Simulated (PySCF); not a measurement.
Planning a geometry optimisation on 2,3,4-trimethylpentane, `CC(C)C(C)C(C)C`.

Method: PBE0-D3(BJ)/def2-SVP geometry optimisation, gas phase (PySCF 2.14.0). Work: geometry optimisation from a GFN2-xTB start, density fitting. A driver script takes a list of jobs; this job's settings line and coordinates (Å) are shown.

Input:
```
{"job": {"xc": "PBE0", "basis": "def2-SVP", "d3": "d3bj", "grid": 2, "kind": "geom"}, "charge": 0, "multiplicity": 1}
C     -2.493447     0.815630     0.123674
C     -1.320090    -0.155329     0.275978
C     -1.694555    -1.475897    -0.399175
C     -0.021358     0.454475    -0.295669
C      0.326613     1.751109     0.439660
C      1.161593    -0.539484    -0.300200
C      1.598686    -0.965940     1.099411
C      2.364389     0.015551    -1.066987
H     -3.416020     0.339174     0.449407
H     -2.353086     1.709266     0.724148
H     -2.611815     1.109674    -0.917496
H     -1.176644    -0.342013     1.345504
H     -0.993592    -2.268308    -0.152997
H     -1.722383    -1.356736    -1.480489
H     -2.680755    -1.794646    -0.067367
H     -0.218030     0.706331    -1.345532
H     -0.386596     2.533268     0.195624
H      1.310552     2.107529     0.150809
H      0.313897     1.600641     1.516424
H      0.833877    -1.431633    -0.842030
H      1.955532    -0.112368     1.669585
H      0.780763    -1.430117     1.643878
H      2.409769    -1.688107     1.028660
H      2.874453     0.791567    -0.501849
H      3.081472    -0.780784    -1.255329
H      2.055728     0.429758    -2.024368
```

Hardware: an Arm Neoverse V2 with one thread, shared host. PySCF's memory limit was set to 1600 MB.

The basis has 202 functions.

Task: How long does the run take?

Result: About 2.4 min. The run took 7 energy-and-gradient evaluations and 44 SCF cycles, 21 s an evaluation on average.

Task: Estimate the peak memory.

Result: About 0.91 GiB. Peak memory is the resident size of the whole Python process, interpreter and libraries included.

Task: At this speed, how long would 500 such jobs take on 16 cores, one job a core?

Result: 500/16 gives 32 rounds of 2.4 min, about 77 min of wall time and 20 core-hours, if the jobs don't slow each other.

The output:
```
step   0  E = -315.10249055  max force = 0.014830
step   1  E = -315.10522608  max force = 0.002427
step   2  E = -315.10527028  max force = 0.000463
step   3  E = -315.10528036  max force = 0.000477
step   4  E = -315.10529031  max force = 0.000931
step   5  E = -315.10529917  max force = 0.000666
step   6  E = -315.10530215  max force = 0.000178
optimisation converged
```

Energies in Eh; «max force» is the largest Cartesian gradient component in Eh/bohr.

Other jobs ran on the host; a repeat could differ by tens of per cent or more.

The run converged: final energy -315.10530 Eh after 6 steps; dipole 0.08 D.
